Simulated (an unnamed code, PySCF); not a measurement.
Pb(H)(NMe2) (C₂H₇NPb), SMILES C[N]([PbH])C (connectivity only; charge and spin as stated), neutral, multiplicity 1. Atoms are numbered in the order given.

```xyz
11

Pb     0.0517    -0.6560     0.0000
H     -1.8223    -0.7448     0.0000
N     -0.0091     1.5153     0.0000
C      1.2101     2.2908     0.0000
C     -1.1963     2.3386     0.0000
H      1.2804     2.9525     0.8891
H      1.2804     2.9525    -0.8891
H      2.0980     1.6383     0.0000
H     -1.2336     3.0034    -0.8891
H     -1.2336     3.0034     0.8891
H     -2.1024     1.7176     0.0000
```
Charge 0, spin multiplicity 1.

Geometry optimised at B3LYP-D3(BJ)/def2-SVP. The def2 effective core potentials stand for the cores of Pb; spin–orbit coupling is left out.

Two levels are set side by side: PBE-D3(BJ)/def2-SVP (unnamed code) and B3LYP-D3(BJ)/def2-SVP (unnamed code). Each level has its own optimised geometry; the coordinates shown are those of the second. Frequencies come from the Hessian of PySCF at each geometry. Differences are taken from unrounded values.

```tsv
quantity	B3LYP-D3(BJ)	PBE-D3(BJ)	PBE-D3(BJ) minus B3LYP-D3(BJ)
mean bond length (Å)	1.358	1.366	0.008
bond Pb1–N3 (Å)	2.172	2.187	0.015
bond N3–C4 (Å)	1.445	1.446	0.001
bond N3–C5 (Å)	1.445	1.446	0.001
bond Pb1–H2 (Å)	1.876	1.887	0.011
bond C4–H6 (Å)	1.111	1.119	0.008
bond C4–H7 (Å)	1.111	1.119	0.008
bond C4–H8 (Å)	1.102	1.110	0.008
bond C5–H9 (Å)	1.111	1.119	0.008
bond C5–H10 (Å)	1.111	1.119	0.008
bond C5–H11 (Å)	1.098	1.106	0.008
highest harmonic wavenumber (cm⁻¹)	3128	3069	-59
mean harmonic wavenumber (cm⁻¹)	1397	1360	-37
zero-point energy (kcal/mol)	53.94	52.49	-1.45
```

Exact exchange shortens and stiffens bonds; PBE has none. Differences between two approximate levels are no errors against the true value.
